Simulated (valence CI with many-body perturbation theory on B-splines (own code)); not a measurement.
Values are calculated unless marked as measured or tabulated.
# Ladder of approximations for Cn LXXIV

Level of theory: valence CI with perturbative core correlation (CI+MBPT): three valence electrons over a frozen Dirac-Fock core [Kr], a basis of 9 s, 9 p, 10 d, 8 f, 5 g, 3 h, 1 i functions for each j, with the one-electron correlation potential Σ1 (screened to all orders), the two-electron term Σ2, the three-electron term Σ3, Breit, model QED; selected single and double excitations, second order for the rest (own B-spline code, finite nucleus).

The last digits are not significant, and no measured levels were compared; by estimate large intervals hold to a few tenths of a per cent, small ones and those within an open d or f shell to about a per cent. The list stops below the first excitations out of the core. Only levels of the ground parity were solved; by the run's estimate the other parity begins above the list, which can be wrong where configurations are misplaced. The start configuration was taken from a lighter ion of the sequence.

Each rung adds one term. CI alone is the Dirac-Coulomb CI over the frozen core; QED comes last and gives the full result, which names the levels. Energies are above (4d3/2^3) J=3/2 on the same rung, in cm⁻¹.

Levels are named by their leading jj configuration (3d3/2^4 stands for four electrons in 3d with j = 3/2), which in mixed levels can hold well under half, so a name can repeat and another be missing. Letters in brackets count levels of one name in rising energy.

| Level | CI alone | Σ1 | Σ2 | Σ3 | Breit | QED | Full |
| --- | --- | --- | --- | --- | --- | --- | --- |
| (4d3/2^2 4d5/2) J=5/2 [a] | 1254110 | +2536 | +1884 | +27 | -19159 | +2605 | 1242000 |
| (4d3/2^2 4d5/2) J=3/2 | 1282790 | +2535 | +1278 | +448 | -18071 | +2600 | 1271580 |
| (4d3/2^2 4d5/2) J=9/2 | 1319260 | +2554 | -1229 | +14 | -24554 | +2604 | 1298640 |
| (4d3/2^2 4d5/2) J=7/2 | 1322000 | +2553 | -443 | -269 | -22683 | +2609 | 1303770 |
| (4d3/2^2 4d5/2) J=1/2 | 1316230 | +2536 | +859 | +434 | -18759 | +2602 | 1303910 |
| (4d3/2^2 4d5/2) J=5/2 [b] | 1458710 | +2554 | -1489 | -479 | -18338 | +2615 | 1443580 |

The middle columns are the shifts that each term adds.

How does the ionisation energy move along the ladder, and which term matters most?

CI alone 5689.0, + Σ1 5692.4, + Σ2 5694.7, + Σ3 5694.6, + Breit 5687.9, + QED 5688.2 eV. The largest step is Breit, -6.7 eV.

Time and hardware: the run behind this took 53 s of wall time on one thread of Arm Neoverse V1. The host was shared with other jobs, which can slow a run.
